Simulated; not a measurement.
`C[BH][ZnH]` + `C[SiH2]N` → `C[SiH2][NH][ZnH]` + `BC` at 400 K and 1 bar (cleavage of the Zn–B bond).

Program: an electronic-structure code. Geometries: PBE0-D4/def2-TZVP. ΔE: electronic, gas phase. CCSD(T)/CBS adds triple-zeta CCSD(T) − MP2 to the extrapolated MP2 energy (def2 sets, frozen cores). This one scheme is used for every species. Scalar relativity is left out up to krypton. One conformer a species, not always the lowest.

```csv
species,CCSD(T)/CBS energy (Eh),H − E (kJ/mol),S (J/(mol·K))
`C[BH][ZnH]`,-1844.18606,166.8,330.3
`C[SiH2]N`,-386.08232,236.0,334.0
`C[SiH2][NH][ZnH]`,-2164.46335,233.3,393.7
`BC`,-65.83255,164.9,265.6
```

H − E and S are ideal-gas, rigid-rotor, harmonic terms from PBE0-D4/def2-TZVP, for one conformer and one mirror image of each species. 1 Eh = 2625.50 kJ/mol, R = 8.31446 J/(mol·K).

Q: By hand: ΔE, ΔH, ΔS and ΔG.

A: ΔE = (-2164.46335) + (-65.83255) − (-1844.18606) − (-386.08232) = -0.02752 Eh = -72.3 kJ/mol. Δ(H − E) = 233.3 + 164.9 − 166.8 − 236.0 = -4.6, so ΔH = -76.9 kJ/mol. ΔS = 393.7 + 265.6 − 330.3 − 334.0 = -5.0 J/(mol·K). ΔG = -76.9 − 400 × (-5.0)/1000 = -74.9 kJ/mol.

Q: By hand: the equilibrium constant, and the temperature at which ΔG would vanish if ΔH and ΔS stayed fixed.

A: log₁₀ K = −ΔG/(RT ln 10) = 9.8. ΔG = 0 at ΔH/ΔS = 15380 K, far beyond where these terms or the molecules hold.

The number of gas molecules stays the same, so ΔS is small and ΔH decides. A doubt of 5 kJ/mol in ΔE shifts log₁₀ K by 0.7 here. Other conformers and mirror images would add mixing entropy, several J/(mol·K) or more a flexible species. Modes under 60 cm⁻¹, often nearly free rotors, make the harmonic entropy too high. These are equilibria of isolated gas molecules and say nothing of rates. Largest T1 diagnostic: 0.014 (customary marks: 0.02 for closed shells, 0.045 for open ones).

Wall times of runs on species here (7 to 11 atoms): PBE0-D4/def2-TZVP relaxation (4 runs), 12 to 52 s each; PBE0-D4/def2-TZVP vibrational analysis (4 runs), 38 s to 2.6 min each. They ran on 2 to 4 threads of Arm Neoverse V1 or Intel Xeon Platinum 8488C (where recorded). Some hosts were shared, so the times are rough. The program was a development build.
